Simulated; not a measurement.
The americium ion Am82+, configuration [Ne] 3s2 3p1 (the NIST ground configuration).

Calculated with a radial shooting solver on a logarithmic mesh with Libxc functionals: Dirac Kohn-Sham, BLYP, spin-unpolarised, spherical densities, finite nucleus; open shells are shared between the two j in proportion to 2j + 1; Fermi nuclear charge, rms radius 5.9048 fm.

Energy parts (hartree):
total: -21001.2667
kinetic: 27815.6244
electron-nucleus: -50048.2724
Hartree: 1449.0946
exchange-correlation: -217.7133

Orbitals (lengths in bohr, moments of r in powers of bohr; r(max) is where P^2 peaks):
[
 {"orbital": "1s1/2", "occ.": "2", "eigenvalue (hartree)": "-4901.442", "r(max)": "0.007661", "<r^4>": "1.646e-07"},
 {"orbital": "2s1/2", "occ.": "2", "eigenvalue (hartree)": "-1158.486", "r(max)": "0.04595", "<r^4>": "0.00002082"},
 {"orbital": "2p1/2", "occ.": "2", "eigenvalue (hartree)": "-1133.772", "r(max)": "0.03242", "<r^4>": "0.00001165"},
 {"orbital": "2p3/2", "occ.": "4", "eigenvalue (hartree)": "-964.2235", "r(max)": "0.04158", "<r^4>": "0.00002275"},
 {"orbital": "3s1/2", "occ.": "2", "eigenvalue (hartree)": "-470.2525", "r(max)": "0.1248", "<r^4>": "0.0005727"},
 {"orbital": "3p1/2", "occ.": "0.333333", "eigenvalue (hartree)": "-461.3589", "r(max)": "0.1145", "<r^4>": "0.0004620"},
 {"orbital": "3p3/2", "occ.": "0.666667", "eigenvalue (hartree)": "-414.6325", "r(max)": "0.1305", "<r^4>": "0.0007128"},
 {"orbital": "3d3/2", "occ.": "0", "eigenvalue (hartree)": "-404.0786", "r(max)": "0.09815", "<r^4>": "0.0003992"},
 {"orbital": "3d5/2", "occ.": "0", "eigenvalue (hartree)": "-393.9375", "r(max)": "0.1023", "<r^4>": "0.0004521"},
 {"orbital": "4s1/2", "occ.": "0", "eigenvalue (hartree)": "-251.3213", "r(max)": "0.2493", "<r^4>": "0.006609"},
 {"orbital": "4p1/2", "occ.": "0", "eigenvalue (hartree)": "-247.4830", "r(max)": "0.2407", "<r^4>": "0.005980"},
 {"orbital": "4p3/2", "occ.": "0", "eigenvalue (hartree)": "-229.0902", "r(max)": "0.2641", "<r^4>": "0.008312"}
]

The highest occupied level is 3p3/2 at -11282.7 eV. Summed over all electrons, <r^2> = 0.08509 bohr^2, which gives a Langevin (diamagnetic) susceptibility term of -0.0674 x 10^-6 cm^3/mol. The density falls to 0.001 e/bohr^3 at r = 0.41 bohr. The electron density at the nucleus is 7.828e+06 e/bohr^3.

Timing: the run behind this took 0.09 s of wall time on one thread (processor not recorded).
